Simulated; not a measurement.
Program: an electronic-structure code.

Input file:

```yaml
crystal:
  lattice:
    - [10.47, 0.0, 0.0]
    - [5.235, 7.403408, 0.0]
    - [0.0, 0.0, 17.935605]
  atoms:
    - { symbol: Li, position: [0.0, 0.0, 0.055755] }
    - { symbol: Li, position: [0.3333333, 0.0, 0.055755] }
    - { symbol: Li, position: [0.6666667, 0.0, 0.055755] }
    - { symbol: Li, position: [0.0, 0.3333333, 0.055755] }
    - { symbol: Li, position: [0.3333333, 0.3333333, 0.055755] }
    - { symbol: Li, position: [0.6666667, 0.3333333, 0.055755] }
    - { symbol: Li, position: [0.0, 0.6666667, 0.055755] }
    - { symbol: Li, position: [0.3333333, 0.6666667, 0.055755] }
    - { symbol: Li, position: [0.6666667, 0.6666667, 0.055755] }
    - { symbol: Li, position: [-0.16976511, 0.32312742, 0.1927827] }
    - { symbol: Li, position: [0.22397152, 0.34561183, 0.19508681] }
    - { symbol: Li, position: [0.48787034, 0.31440769, 0.17963683] }
    - { symbol: Li, position: [-0.17734034, 0.70869768, 0.2005394] }
    - { symbol: Li, position: [0.17879715, 0.63598562, 0.17624785] }
    - { symbol: Li, position: [0.51866227, 0.66145062, 0.17391026] }
    - { symbol: Li, position: [-0.13248608, 0.95235749, 0.17139417] }
    - { symbol: Li, position: [0.16582048, 1.02545105, 0.15577553] }
    - { symbol: Li, position: [0.50584383, 0.97964072, 0.15751709] }
    - { symbol: Li, position: [0.10732757, -0.13628382, 0.28890825] }
    - { symbol: Li, position: [0.31216166, 0.0202611, 0.29511386] }
    - { symbol: Li, position: [0.58525471, 0.09121173, 0.3183385] }
    - { symbol: Li, position: [-0.00266264, 0.27074124, 0.32349533] }
    - { symbol: Li, position: [0.35239175, 0.40745936, 0.34943674] }
    - { symbol: Li, position: [0.69365861, 0.30682766, 0.30494141] }
    - { symbol: Li, position: [0.00452847, 0.69407308, 0.31604039] }
    - { symbol: Li, position: [0.31417495, 0.70619581, 0.38205191] }
    - { symbol: Li, position: [0.60192778, 0.70709317, 0.3110964] }
    - { symbol: O, position: [-0.01252015, 0.73790784, 0.21759225], spin: 1.0 }
    - { symbol: O, position: [0.19282492, 0.65217135, 0.36502325] }
magnetization:
  spin_polarized: true
basis:
  ecutwfc: 420.0
kpoints:
  mp_grid: { grid: [2, 2, 1] }
hamiltonian:
  xc: pbe
scf:
  occupations: { method: fermi_dirac, width: 0.15 }
  lower_state_search: "off"
  max_iter: 83
md:
  timestep: 1
  n_steps: 25
  ensemble: nvt_nose_hoover
  temperature: 1350.0
  initial_velocities: maxwell_boltzmann
  seed: 673049
  nose_hoover: { tau: 200.0, chain_length: 3 }
  constraints: [{ sites: [0, 1, 2, 3, 4, 5, 6, 7, 8] }]
  dt: 0.5
```

Command:

```bash
$ dft run input.yaml --threads 2 --pin off --max-ram 5120MiB --backend cpu --events-out ev --progress --plain --runs-dir out
```

Task: What does the program answer?

Result: The input was rejected before any iteration.

```
Error: YAML parse error: error: line 57 column 3: unknown field `dt`, expected one of timestep, n_steps, ensemble, temperature, temperature_schedule, friction, pressure, stress_2d, fix_cell, beads, quantum_up_to, nose_hoover, initial_velocities, initial_site_velocities, seed, constraints, density_extrapolation, masses
  --> <input>:57:3
   |
55 |   nose_hoover: { tau: 200.0, chain_length: 3 }
56 |   constraints: [{ sites: [0, 1, 2, 3, 4, 5, 6, 7, 8] }]
57 |   dt: 0.5
   |   ^ unknown field `dt`, expected one of timestep, n_steps, ensemble, temperature, temperature_schedule, friction, pressure, stress_2d, fix_cell, beads, quantum_up_to, nose_hoover, initial_velocities, initial_site_velocities, seed, constraints, density_extrapolation, masses
58 | checkpoint: { write: ck, compress: false, write_wavefunctions: fals…
```

Timing: the PBE dynamics run behind this (29 atoms in its input) lasted 0.03 s of wall time on 2 threads of Intel Xeon Platinum 8488C (Sapphire Rapids). The host was shared, and the program was a development build.
